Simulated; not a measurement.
Reactions of FH5O2Si2, SMILES `O[SiH](O)[SiH2]F`.

Isolated molecules relaxed with PBE0-D4/def2-TZVP; ΔE leaves out vibrations. CCSD(T)/CBS adds triple-zeta CCSD(T) − MP2 to the extrapolated MP2 energy (def2 sets, frozen cores). This one scheme is used for every species, atoms too. DFT in def2-TZVPP. No spin–orbit coupling; open shells (•) take unrestricted orbitals. Spin–orbit coupling would lower the free atoms: a little for F. Bonds to Ge, Se are less sure, by a few kJ/mol each and by 10 to 20 or more in all where they break to atoms, as the def2 sets lack core-valence functions. Scalar relativity is left out up to krypton. Each species was taken in one conformer, which may not be the lowest.

```
                                                                           reaction  CCSD(T)/CBS(def2) (eV)
                                `O[SiH](O)[SiH2]F` + H–F → `O[SiH](F)[SiH2]F` + H₂O                   -0.42
`O[SiH](O)[SiH2]F` + `C=C[SiH2]O[SiH2]F` → `F[SiH2]O[SiH2]F` + `C=C[SiH2][SiH](O)O`                   -0.28
                     `O[SiH](O)[SiH2]F` + `BC(=C)O` → `BC(=C)O[SiH2]F` + `O[SiH2]O`                       ?
                 `O[SiH](O)[SiH2]F` + `BN[SiH3]` → `BN([SiH3])[SiH2]F` + `O[SiH2]O`                   -0.86
                                   `O[SiH](O)[SiH2]F` + H₂ → `O[SiH2][SiH2]F` + H₂O                       ?
                                       `O[SiH](O)[SiH2]F` → F• + `O[SiH](O)[SiH2]`•                    6.46
               `O[SiH](O)[SiH2]F` + `[OH][GeH3]` → `O[SiH](O)[O][GeH3]` + `F[SiH3]`                   -1.66
                        `O[SiH](O)[SiH2]F` + `B[SeH]` → `B[Se][SiH2]F` + `O[SiH2]O`                   -0.85
               `O[SiH](O)[SiH2]F` + `O[SiH](F)F` → `F[SiH2]O[SiH](F)F` + `O[SiH2]O`                   -1.55
                               `O[SiH](O)[SiH2]F` + HCl → `O[SiH](O)[SiH2]Cl` + H–F                       ?
```

Q: Fill in the missing values. (Best estimate.)

A: Computed: `O[SiH](O)[SiH2]F` + `BC(=C)O` → `BC(=C)O[SiH2]F` + `O[SiH2]O`: -1.26 eV; `O[SiH](O)[SiH2]F` + H₂ → `O[SiH2][SiH2]F` + H₂O: +0.91 eV; `O[SiH](O)[SiH2]F` + HCl → `O[SiH](O)[SiH2]Cl` + H–F: +0.23 eV.

Largest T1 diagnostic: 0.014, for `O[SiH](O)[SiH2]`•.

Wall times of runs on species here (2 to 14 atoms): PBE0-D4/def2-TZVPP single point (24 runs), 0.05 to 15 s each on 2 to 4 threads, plus one NVIDIA H100 GPU for 2 of the runs; PBE0-D4/def2-TZVP vibrational analysis (17 runs), 0.15 s to 6.5 min each on 2 to 4 threads, plus one NVIDIA H100 GPU for one of the runs. They ran on various AMD EPYC, Arm Neoverse and Intel Xeon processors (where recorded). Some hosts and some GPUs were shared, so the times are rough. The program was a development build.
